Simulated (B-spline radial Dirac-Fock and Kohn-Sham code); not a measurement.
6p3/2 photoionisation of Bk³⁺ near threshold

System: the Bk³⁺ ion, configuration [Rn] 5f8. The computed 6p3/2 threshold is 52.39 eV; without correlation, outer thresholds are uncertain by 1 to 2 eV. With an open shell the threshold is an average over the terms of the final ion.

Calculated with a radial finite-basis atomic code, using the independent-particle Dirac-Slater model, thresholds from Dirac-Fock. Interchannel coupling and autoionising resonances are not included, so magnitudes near threshold are approximate.

```tsv
kinetic energy (eV)	σ (Mb)	β
1.5	2.12	1.88
1.9	2.07	1.88
2.3	2.02	1.88
2.9	1.95	1.87
3.7	1.86	1.86
4.6	1.77	1.85
5.7	1.65	1.82
7.2	1.53	1.79
9.0	1.38	1.74
11.2	1.23	1.68
14.0	1.07	1.60
17.5	0.909	1.48
21.9	0.754	1.33
27.4	0.607	1.13
34.2	0.476	0.89
42.8	0.367	0.60
53.5	0.280	0.28
66.9	0.214	0.00
83.7	0.166	-0.22
104.7	0.130	-0.33
130.9	0.103	-0.35
163.6	0.0815	-0.31
204.6	0.0646	-0.21
255.8	0.0518	-0.06
319.9	0.0419	0.13
400.0	0.0337	0.33
```

The cross section shows no minimum in this range. It is largest at the lowest energy, 2.12 Mb. β ranges from -0.35 (at 130.9 eV) to 1.88.
